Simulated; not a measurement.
`O[Si@H](Cl)C[Si@@H](O)F` → `[CH2][SiH](O)F`• + `O[SiH]Cl`•  (homolysis of the C–Si bond)

Gas-phase electronic energies from the program, PBE0-D4/def2-TZVP geometries. CCSD(T)/CBS is the MP2 limit (def2-TZVPP, def2-QZVPP) plus CCSD(T) − MP2 in def2-TZVPP, frozen cores. Open shells (•) are unrestricted, without spin–orbit coupling. Each species was taken in one conformer, which may not be the lowest.

`O[Si@H](Cl)C[Si@@H](O)F`:

Cartesian coordinates in Å:
```
O 0.780 -0.048 2.589
Si 0.796 0.404 1.021
F 1.840 -0.523 0.215
C -0.883 0.098 0.317
Si -0.917 -0.182 -1.521
O -0.008 -1.465 -1.954
Cl -0.221 1.552 -2.399
H 1.538 0.157 3.137
H 1.294 1.787 0.863
H -1.530 0.946 0.566
H -1.301 -0.790 0.806
H -2.269 -0.432 -2.054
H 0.880 -1.504 -1.585
```

`[CH2][SiH](O)F`•:

```xyz
8

C     0.444    1.146   -0.339
Si    0.163   -0.528    0.346
O    -1.013   -1.340   -0.444
F    -0.222   -0.334    1.886
H     0.523    2.031    0.286
H     0.594    1.322   -1.400
H     1.345   -1.412    0.291
H    -1.836   -0.884   -0.625
```

`O[SiH]Cl`•:

```xyz
5

O    -0.961    0.684    0.051
Si    0.022   -0.626    0.135
Cl    1.757   -0.324   -0.943
H    -1.201    1.018   -0.816
H     0.383   -0.752    1.574
```

```csv
species,CCSD(T)/CBS(def2) energy (Eh)
`O[Si@H](Cl)C[Si@@H](O)F`,-1330.00173
`[CH2][SiH](O)F`•,-504.56970
`O[SiH]Cl`•,-825.27381
```

Problem. Work out ΔE.

Solution. ΔE = (-504.56970) + (-825.27381) − (-1330.00173) = 0.15822 Eh = +99.3 kcal/mol.

Largest T1 diagnostic among the species: 0.014.

The D4 term adds +5.6 kcal/mol with B3LYP and +3.1 kcal/mol with PBE0; it sums over pairs of atoms, weighted by their polarisabilities, and B3LYP, whose exchange is more repulsive, gets the larger term. From PBE to PBE0 (25 % exact exchange), in def2-TZVPP and without D4, ΔE moves by +1.6 kcal/mol. In def2-TZVPP, CCSD(T) changes the Hartree–Fock value by +27.9 kcal/mol (the triples alone add +2.4 kcal/mol) and MP2 changes it by +31.7 kcal/mol; breaking electron pairs costs correlation energy, which Hartree–Fock lacks.

B3LYP here is the variant with VWN-RPA as its local correlation; programs differ in this.

Wall times of runs on species here (5 to 13 atoms): PBE0-D4/def2-TZVPP single point (3 runs), 1.3 to 6.5 s each on 2 to 4 threads, plus one NVIDIA H100 GPU for one of the runs; MP2/def2-QZVPP single point (3 runs), 7 to 9 s each on 2 to 4 threads, plus one NVIDIA H100 GPU for one of the runs; CCSD(T)/def2-TZVPP single point (3 runs), 14 to 51 s each on 2 to 4 threads, plus one NVIDIA H100 GPU for one of the runs; PBE0-D4/def2-TZVP vibrational analysis (2 runs), 34 to 42 s each on 2 to 4 threads. They ran on AMD EPYC 7R13 or Intel Xeon Platinum 8581C (where recorded). Some hosts and some GPUs were shared, and the program was a development build.
